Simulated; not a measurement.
AlN, charge +2, triplet (typed; the unrestricted solution is spin-contaminated), geometry from GFN2-xTB of the parent state (such geometries of metal compounds can be far from the true shape) (a state made from the parent by changing its charge; the spin is typed, not shown lowest); MP2/6-31G** run with an electronic-structure code.

Here is a job for the program.
Input:
```yaml
crystal:
  periodic: [false, false, false]
  atoms:
    - {symbol: Al, position_ang: [-0.00000000, -0.00000000, -0.59733836]}
    - {symbol: N, position_ang: [0.00000000, 0.00000000, 1.10934267]}
basis:
  gaussian:
    orbitals: 6-31G__.json
total_charge: 2
magnetization: {spin_polarized: true, initial_magnetization: 2}
correlation: {method: mp2}
```
The basis file holds 6-31G** in the JSON format of the Basis Set Exchange.

Task: Predict the main parts of the log of this run.

Result: 
```
Functional definition: HF
300 factors; integrals over basis functions are off by at most 8.0e-4 eV
mean field evaluation 1: about -8029.0804 eV, gradient 3.7e1 eV
mean field evaluation 2: about -8029.1780 eV, gradient 3.7e1 eV
mean field evaluation 4: about -8036.8764 eV, gradient 3.5e0 eV
mean field evaluation 8: about -8036.7154 eV, gradient 2.7e0 eV
mean field evaluation 16: about -8038.1264 eV, gradient 1.9e-3 eV
mean field evaluation 32: about -8038.1264 eV, gradient 2.0e-6 eV
mean field evaluation 64: about -8035.6311 eV, gradient 1.6e-1 eV
mean field evaluation 96: about -8032.8109 eV, gradient 6.1e0 eV
mean field evaluation 128: about -8037.7336 eV, gradient 2.8e0 eV
mean field -8038.12643801 eV, -295.3956981592 hartree, gradient 2.3e-6 eV, S^2 2.829848; 8 other end points of the search recorded, 0 dependent functions left out
6 core orbitals not correlated
reference -8038.12643801 eV, -295.3956981592 hartree; 4, 2 occupied and 24, 26 virtual orbitals, 300 factors
second order -2.18041734 eV of doubles, -0.00000000 eV of singles
Total energy: -8040.30685535 eV, -295.4758270185 hartree
```
